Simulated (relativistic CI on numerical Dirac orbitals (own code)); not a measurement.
Computed by Dirac-Coulomb-Breit CI, separate exchange-only KLI orbitals for each configuration, model QED (radiative potential, 1s self-energy scaled to tabulated hydrogen-like ionisation energies up to Z = 110 and extrapolated), unscaled Slater integrals (own radial code, finite nucleus).

Configurations in the expansion (outside the closed core [Kr] 4d10): 4f14 5s2 5p2, 4f14 5s2 5p 5d, 4f14 5s 5p3, 4f14 5s2 5d2, 4f14 5p4, 4f14 5s2 5p 5f, 4f14 5s 5p2 5d, 4f14 5s2 5p 5g, 4f14 5s2 5f2, 4f14 5s 5p2 5f, 4f14 5p2 5d2, 4f12 5s2 5p4, 4f14 5s2 5d 5f, 4f14 5s 5p2 5g, 4f14 5s2 5p 6s, 4f14 5s2 5g2, 4f13 5s2 5p3, 4f14 5s 5p 5d2, 4f14 5s2 5d 6s, 4f14 5p3 5d, 4f13 5s 5p4, 4f14 5p2 5f2, 4f14 5s2 5d 5g, 4f14 5s2 5p 6p, 4f14 5s 5p 5d 5f, 4f14 5s2 5f 6s, 4f14 5p3 5f, 4f14 5s2 5f 5g, 4f14 5p2 5g2, 4f14 5s 5p 5d 6s, 4f13 5s2 5p 5d2, 4f14 5s2 5p 6d, 4f14 5s2 6s2, 4f14 5s 5p2 6s, 4f14 5p3 6s, 4f13 5s2 5p2 5d. Levels of other configurations are missing.

At this charge energies of transitions that change n are usually good to better than 1 %, and those within a shell (Δn = 0) to a few per cent.

Outline of the computed level scheme of Og LV. Lowest level of each configuration: 4f14 5s2 5p2 3P_0 at 0.00 eV; 4f14 5s 5p3 3P°_2 at 512.59 eV; 4f14 5s2 5p 5d 3F°_2 at 576.96 eV; 4f14 5s 5p2 5d 3D_1 at 703.81 eV; 4f14 5s2 5p 5f 3G_3 at 877.13 eV; 4f13 5s2 5p3 3G_5 at 918.67 eV; 4f14 5s 5p2 5f 3F°_2 at 1005.34 eV; 4f14 5s2 5p 6s 3P°_0 at 1031.59 eV.

Some strong electric-dipole decays among the lowest 45 levels: 4f14 5s2 5p 5d 3D°_1 → 4f14 5s2 5p2 3P_0 (1.8e+13 s⁻¹); 4f14 5s2 5p 6s 3P°_0 → 4f14 5s2 5p2 3P_1 (1.5e+13 s⁻¹); 4f14 5s2 5p 5d 3P°_0 → 4f14 5s2 5p2 3P_1 (1.2e+13 s⁻¹); 4f14 5s2 5p 6s 3P°_1 → 4f14 5s2 5p2 1D_2 (1.2e+13 s⁻¹); 4f14 5s2 5p 5d 3F°_3 → 4f14 5s2 5p2 1D_2 (1.2e+13 s⁻¹); 4f14 5s2 5p 5d 3P°_1 → 4f14 5s2 5p2 3P_1 (1.1e+13 s⁻¹); 4f14 5s 5p3 1D°_2 → 4f14 5s2 5p2 1D_2 (1.1e+13 s⁻¹); 4f14 5s 5p3 3S°_1 → 4f14 5s2 5p2 3P_1 (9.8e+12 s⁻¹).

LS names give the leading component of a level, which can be under half, so a name can repeat, a term be missing and a line seem to break the LS rules.

Timing: the run behind this took 2.7 s of wall time on one thread (processor not recorded).
